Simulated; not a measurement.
trans-Cr(acnac)2 (C10H16CrN2O2). Charge 0, multiplicity 5. Geometry PBE-D4/def2-SVP, basis def2-TZVP.

| run | HOMO (eV) | LUMO (eV) |
| --- | --- | --- |
| A | -3.45 | -2.36 |
| B | -5.00 | -1.28 |
| C | -3.74 | -2.04 |
| D | -4.71 | -1.54 |

B3LYP takes the VWN-RPA correlation. Single mean-field runs in def2-TZVP are fitted with def2-universal-jkfit.

HOMO and LUMO are taken over both spins.

The runs used B3LYP, PBE, PBE0, r2SCAN. Estimate which is which.

A PBE (0 % exact exchange); B PBE0 (25 % exact exchange); C r2SCAN (0 % exact exchange); D B3LYP (20 % exact exchange). Exact exchange lowers occupied and raises empty levels; among semilocal functionals meta-GGAs tend to open the gap a little, and such runs are hard to tell apart. The gap grows from 1.09 eV (PBE) to 3.71 eV (PBE0).

Time and hardware: 4 timed runs behind this (inputs of 31 atoms) needed 5.5 to 6.5 s of wall time each, on one NVIDIA H100 GPU, with 2 threads of AMD EPYC 7R13. The hosts and some GPUs were shared, so the times are rough. The program was a development build.
